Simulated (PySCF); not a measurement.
Isomers of C3H12N2Si3, one GFN2-xTB conformer each. Single-point energies are computed at PBE0/pcSseg-1 (PySCF, gas phase, no added dispersion term), electronic only.

Problem. Rank them by PBE0/pcSseg-1 energy, lowest first (kJ/mol).
A. `[CH3:1][CH2:2][Si@H:3]([C:4]#[N:5])[N:6]([SiH3:7])[SiH3:8]` with C1–C2–Si3–C4 -57°, C2–Si3–N6–Si7 -15°
B. `[N:1]#[C:2][C@@H:3]([SiH3:4])[CH2:5][N:6]([SiH3:7])[SiH3:8]` with C2–C3–C5–N6 62°, C3–C5–N6–Si7 -94°
C. `[CH3:1][Si@:2]([C:3]#[N:4])([CH2:5][SiH3:6])[NH:7][SiH3:8]` with C1–Si2–C5–Si6 -63°, C1–Si2–N7–Si8 179°
D. `[N:1]#[C:2][CH2:3][CH2:4][SiH2:5][N:6]([SiH3:7])[SiH3:8]` with C2–C3–C4–Si5 -66°, C3–C4–Si5–N6 -49°, C4–Si5–N6–Si7 113°

Solution. C (0.0), A (19.4), D (68.2), B (192.6).

As drawn, the lowest has an N–H bond, which the highest lacks. GFN2-xTB itself gives, in the same order: 130.1, 38.2, 0.0, 36.6. GFN2-xTB puts N#CCC[SiH2]N([SiH3])[SiH3] lowest instead; measured from each level's own lowest isomer, the values differ by up to 156.0 kJ/mol (N#C[C@@H]([SiH3])CN([SiH3])[SiH3]: 36.6 against 192.6).

Problem. Which frontier levels, dipoles and rotational constants go with these structures?

Solution. 
```
                           SMILES  HOMO (eV, PBE0/pcSseg-1)  LUMO (eV)  dipole (D)       A, B, C (MHz)
      C[Si@](C#N)(C[SiH3])N[SiH3]                     -7.87      -0.28        3.79  1132, 887.6, 645.0
     CC[Si@H](C#N)N([SiH3])[SiH3]                     -7.84      -0.70        3.80  1423, 901.9, 604.8
       N#CCC[SiH2]N([SiH3])[SiH3]                     -7.60      -0.28        3.70  1600, 801.0, 662.4
N#C[C@@H]([SiH3])CN([SiH3])[SiH3]                     -7.22      -0.16        3.63  1633, 750.1, 612.3
```

Problem. As an exercise, what shares would exp(−E/RT) give at 1000 K from these electronic energies alone (no entropy, no degeneracies)?

Solution. RT = 8.314 kJ/mol: C[Si@](C#N)(C[SiH3])N[SiH3] 91.1 %, CC[Si@H](C#N)N([SiH3])[SiH3] 8.9 %, N#CCC[SiH2]N([SiH3])[SiH3] under 0.1 %, N#C[C@@H]([SiH3])CN([SiH3])[SiH3] under 0.1 %.

Timing: 4 timed runs behind this (PBE0/pcSseg-1 NMR shielding; inputs of 20 atoms) took 44 s to 2.2 min of wall time each, on one thread of various Intel Xeon processors. The hosts were shared with other jobs.
